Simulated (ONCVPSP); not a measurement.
# Before and after: ONCV potential for U (Z = 92)

- Element: uranium
- Generator: ONCVPSP 4.0.1
- Type: optimised norm-conserving Vanderbilt (ONCV)
- Functional: PBE
- Relativity: scalar-relativistic
- Frozen core: [Xe] 4f14 5d10
- Valence charge: 14
- Reference configuration: 5f3 6s2 6p6 6d1 7s1.5 (charge +0.5)
- Partial waves: 6s+7s: rc 2.25 bohr, ncon 4, nbas 8, qcut 6 1/bohr, 3 projectors, debl 3.8 Ha; 6p: rc 2.45 bohr, ncon 4, nbas 7, qcut 6 1/bohr, 2 projectors, debl 3.4 Ha; 6d: rc 3.80 bohr, ncon 5, nbas 10, qcut 4 1/bohr, 2 projectors, debl 1.9 Ha; 5f: rc 1.20 bohr, ncon 4, nbas 9, qcut 8.7 1/bohr, 2 projectors, debl 2.7 Ha
- Local potential: polynomial inside 0.80 bohr (lpopt 3, dvloc0 0 Ha)
- Core correction: polynomial model core, fcfact 0.75

Change: f: qcut 7.3.

Cutoffs: the cutoffs (Ha) at which the residual kinetic energy of the hardest occupied pseudo-wave falls to 1 and 0.1 mHa per electron; they do not see the model core or the augmentation charge, which bear on the density cutoff. Errors are all-electron minus pseudo energies relative to the spin-unpolarised reference configuration.

Question: Predict the effect on cutoff, ghosts and configuration errors.

Answer: The potential gets harder (195 Ha and 244 Ha → 234 Ha and 284 Ha); both files keep a bound ghost (d, p, s); the errors of the 4 common tests hardly move.

| quantity | base | changed |
| --- | --- | --- |
| cutoff, loose | 195 Ha | 234 Ha |
| cutoff, tight | 244 Ha | 284 Ha |
| loose cutoff by channel | s 12 Ha, p 11 Ha, d 4.7 Ha, f 195 Ha | s 12 Ha, p 11 Ha, d 4.7 Ha, f 234 Ha |
| bound ghosts | s, p, d | s, p, d |
| GHOST(+) flags under 300 eV | s at 232.4 eV | s at 232.4 eV |
| error for 5f3 6s2 6p6 6d1 7s2, meV [ΔE -2.72 eV] | +1.6 | +1.6 |
| error for 5f3 6s2 6p6 6d1 7s1, meV [ΔE 3.99 eV] | -2.2 | -2.2 |
| error for 5f3 6s2 6p6 6d1 7s0, meV [ΔE 16.03 eV] | -9.0 | -9.1 |
| error for 5f4 6s2 6p6 6d0 7s1, meV [ΔE 3.38 eV] | -96 | -93 |
| s: phases at 2.29 bohr within 0.05 rad from the reference energy up to (Ha; the scan ends near 5) | to the end of the scan | to the end of the scan |
| p: phases at 2.49 bohr within 0.05 rad from the reference energy up to (Ha; the scan ends near 5) | to the end of the scan | to the end of the scan |
| d: phases at 3.85 bohr within 0.05 rad from the reference energy up to (Ha; the scan ends near 5) | 2.6 | 2.6 |
| f: phases at 1.21 bohr within 0.05 rad from the reference energy up to (Ha; the scan ends near 5) | to the end of the scan | to the end of the scan |
| rms error of d²Exc/dni dnj with the model core, mHa | 0.64 | 0.67 |

 A true bound ghost makes a file unfit for plane-wave use even where its test errors are small: the radial tests pick states by their node count and pass the ghost by.

The phases are scanned on a grid, which can step over a narrow ghost, so a range of agreement may be shorter than given.

Time and hardware: of two timed runs behind this, the shorter took 8.1 s of wall time and the longer 8.9 s, on one thread (processor not recorded).
